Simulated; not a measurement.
Results of a calculation; reference values are marked as such.
Sg3+, configuration [Hg] 5f14 6p5.75 6d3 6f0.25 (fractional occupations, a model configuration). Level of theory: Dirac Kohn-Sham, HCTH/407, spin-unpolarised, spherical densities, finite nucleus; open shells are shared between the two j in proportion to 2j + 1; Fermi nuclear charge, rms radius 5.97 fm (estimated from 0.836 A^(1/3) + 0.57 fm) (a radial shooting solver on a logarithmic mesh with Libxc functionals).

Radial electron density D(r) = 4 pi r^2 rho(r):

```
   r/bohr * D(r) (the largest magnitude, 212, reaches the edge; | marks zero)
 0.001071 |             *
 0.001266 |                *
 0.001486 |                   *
 0.001758 |                       *
 0.002063 |                          *
 0.002421 |                              *
 0.002864 |                                  *
 0.003361 |                                      *
 0.003976 |                                         *
 0.004666 |                                            *
 0.005519 |                                              *
 0.006477 |                                              *
 0.007662 |                                              *
 0.008991 |                                            *
  0.01055 |                                          *
  0.01248 |                                        *
  0.01465 |                                       *
  0.01733 |                                        *
  0.02033 |                                           *
  0.02405 |                                                *
  0.02823 |                                                    *
  0.03339 |                                                      *
  0.03918 |                                                     *
  0.04598 |                                                 *
  0.05439 |                                             *
  0.06383 |                                             *
  0.07551 |                                                 *
  0.08861 |                                                     *
   0.1048 |                                                     *
    0.123 |                                               *
   0.1455 |                                       *
   0.1708 |                                    *
   0.2004 |                                       *
    0.237 |                                         *
   0.2782 |                                    *
   0.3291 |                         *
   0.3862 |                  *
   0.4568 |               *
   0.5361 |               *
   0.6341 |              *
   0.7442 |           *
   0.8733 |        *
    1.033 |     *
    1.212 |    *
    1.434 |  *
    1.683 | *
    1.991 |*
    2.336 *
    2.763 *
    3.243 *
    3.806 *
    4.502 *
    5.283 *
    6.249 *
    7.334 *
    8.675 *
    10.18 *
```

D(r) has 5 maxima, at r = 0.00648, 0.0339, 0.0968, 0.231, 0.532 bohr, and minima at 0.0146, 0.0594, 0.168, 0.464 bohr, inside which lie 2.18, 10.66, 30.41, 63.68 electrons.

Run time: the calculation behind this took 0.25 s on one thread (processor not recorded).
